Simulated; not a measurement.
The boron ion B2+, configuration [He] 2s1.

All-electron calculation, non-relativistic Kohn-Sham, HCTH/407, spin-polarised, spherical densities, point nucleus; open shells are filled with parallel spins first. Program: a radial shooting solver on a logarithmic mesh with Libxc functionals.

Energy parts (eV):
| part | energy |
|---|---|
| total | -637.133 |
| kinetic | 634.328 |
| electron-nucleus | -1389.136 |
| Hartree | 206.466 |
| exchange-correlation | -88.791 |

Orbitals (lengths in bohr, moments of r in powers of bohr; <r^-3> diverges for s and p1/2; r(max) is where P^2 peaks; r(90%) holds 90 % of the orbital's charge):
| orbital | occ. | eigenvalue (eV) | <r^-3> | <r^4> | r(90%) | r(max) |
|---|---|---|---|---|---|---|
| 1s up | 1 | -211.5112 | - | 0.05548 | 0.586 | 0.2106 |
| 1s down | 1 | -211.1397 | - | 0.05503 | 0.589 | 0.2111 |
| 2s up | 1 | -32.8158 | - | 16.13 | 2.48 | 1.376 |

The highest occupied level is 2s up at -32.816 eV. Virial ratio -V/T = 2.00442. Summed over all electrons, <r^2> = 3.373 bohr^2, which gives a Langevin (diamagnetic) susceptibility term of -2.67 x 10^-6 cm^3/mol. The density falls to 0.001 e/bohr^3 at r = 2.84 bohr. Spin moment in Bohr magnetons: 1. For comparison, the ionisation energy in NIST's Atomic Spectra Database is 37.931 eV (measured). In exact Kohn-Sham theory the highest level is minus the ionisation energy, but local and semilocal functionals leave it too shallow, through self-interaction and a potential that decays too fast; potentials with the right tail come closer. The spin density at the nucleus is 2.509 e/bohr^3 (1s 0.232, 2s 2.277), a Fermi contact field of 132 T.

Timing: the calculation behind this took 0.09 s (wall time) on one thread (processor not recorded).
